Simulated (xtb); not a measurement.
C₃H₈N, charge -1, singlet, at a GFN2-xTB geometry (a state made from the parent by changing its charge). Base run: GFN2-xTB run with xtb.

xtb was given this input:
```
$ xtb mol.xyz --gfn 2 --chrg -1 --json

# file mol.xyz
12

C     -1.06514247     0.87482569     0.43475673
C     -0.05631395    -0.08634724    -0.35637564
C      1.36727898     0.35345142     0.03385904
N     -0.19281555    -1.43681428    -0.14850170
H     -0.87820380     1.93179625     0.21920061
H     -0.95925455     0.70554949     1.50642648
H     -2.09123350     0.63863292     0.15005314
H     -0.20006760     0.30094421    -1.46976841
H      1.52370475     1.42090237    -0.14504011
H      1.53379266     0.13923126     1.08826481
H      2.09321071    -0.21361486    -0.54565673
H     -1.14717516    -1.71732097    -0.43740874
```

The base run was repeated with changes; each row names its change, and settings that it needs were set with it.

```csv
change,ΔE vs base (mEh),HOMO-LUMO gap (eV),G_solv (kcal/mol),SCF cycles
base,0.000,8.03,-,9
acc = 30,0.000,8.03,-,7
acc = 0.0001,0.000,8.03,-,16
alpb = acetone,-87.921,8.29,-55.83,10
acc = 0.1,0.000,8.03,-,11
gbsa = water,-103.2,8.48,-66.36,10
gbsa = methanol,-103.1,8.45,-66.02,10
alpb = thf,-88.031,8.28,-56.22,10
alpb = ether,(withheld),(withheld),(withheld),10
```

Q: Complete the blanks.

A: 
- alpb = ether, ΔE vs base (mEh): -83.483
- alpb = ether, HOMO-LUMO gap (eV): 8.30
- alpb = ether, G_solv (kcal/mol): -53.22

ALPB and GBSA are two models with their own fitted parameters for each solvent, which aren't always the measured dielectric constant.
